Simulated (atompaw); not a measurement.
## Building the PAW (atompaw) potential for beryllium (Be) (LDA (PW92), scalar-relativistic).

Input for atompaw 4.2.0.5:

```
Be 4
LDA-PW scalarrelativistic loggrid 1500 logderivrange -10 5 376
2 2 0 0 0 0
2 1 0
0 0 0
v
v
v
1
3.00 3.00 2.40 1.85
n
y
2.85
n
custom rrkj vanderbiltortho sinc
2 0 vpsmatchnc
0.40
3.00
3.00
3.00
PWSCFOUT
UPFDX 0.0125d0 UPFXMIN -7.d0 UPFZMESH 4.d0
END
```

Command:

```bash
atompaw < Be.input > Be.log
```

Resulting log (summary file):

```
Completed calculations for Be (AE)

 Exchange-correlation type: LDA, Perdew-Wang correlation

 Radial integration grid is logarithmic
 r0 =   1.7861479E-03 h =   7.1445917E-03   n =      1500 rmax =   8.0000000E+01

 Scalar relativistic calculation

 AEatom converged in  20 iterations
   nz     =   4.00
   delta  =       7.770526281868E-17

 All Electron Orbital energies:
  n  l      occupancy      energy
  1  0      2.0000000E+00 -7.7134381E+00
  2  0      2.0000000E+00 -4.1160694E-01
  2  1      0.0000000E+00 -1.5434880E-01

 Total energy
   Total                    :      -28.89860262907553

 ---
 Completed calculations for Be (SC)

 Exchange-correlation type: LDA, Perdew-Wang correlation

 Radial integration grid is logarithmic
 r0 =   1.7861479E-03 h =   7.1445917E-03   n =      1500 rmax =   8.0000000E+01

 Scalar relativistic calculation

 SCatom converged in   1 iterations
   nz     =   4.00
   delta  =       1.589678009569E-18

 Valence Electron Orbital energies:
  n  l      occupancy      energy
   1  0      2.0000000E+00 -7.7134381E+00
   2  0      2.0000000E+00 -4.1160694E-01
   2  1      0.0000000E+00 -1.5434880E-01

 Total energy
   Total                    :      -28.89860262905019
   Valence                  :      -28.89860262905022

 PAW parameters:
       lmax =            1
         rc =    3.0104459872666647
        irc =         1041
   rc_shape =    3.0104459872666647
    rc_vloc =    2.4120060448830491
    rc_core =    1.8512938943004518
   Vloc: VPS match (norm-conservation) with l= 2;e=   0.0000E+00
   Projector type: RRKJ pseudization + Vanderbilt ortho.
   Sinc^2 compensation charge shape zeroed at rc

 Number of basis functions     4
 No.   n  nodes  l      Energy         Cp coeff         Occ
  1    1    0    0   -0.7713438E+01 -0.8775175E-01  0.2000000E+01
  2    2    1    0   -0.4116069E+00  0.2284567E+01  0.2000000E+01
  3    2    0    1   -0.1543488E+00  0.1122395E+02  0.0000000E+00
  4  999    1    1    0.2850000E+01 -0.3411989E+00  0.0000000E+00

 Eigenvalues of overlap operator (in the basis of projectors):
    1        4.80314314E-01
    2        1.13212990E+00
    3        2.34176285E+01
    4        1.43443529E+02

 Orbital leakage outside PAW augmentation regions
   orb  is_core?  %out_of_sphere
   1 0    F           0.00
   2 0    F          31.20
   2 1    F          46.75

 Summary of PAW energies
   Total valence energy     :    -28.89833921161885
   Smooth energy            :      8.18152600047657
   One center               :    -37.07986521209542
   Smooth kinetic           :     21.97463084297031
   Vloc energy              :    -12.61260793500652
   Smooth exch-corr         :     -4.83372942423383
   One-center xc            :     -0.19559523872092
```

The run took about 0.61 s on one core of a shared server CPU.
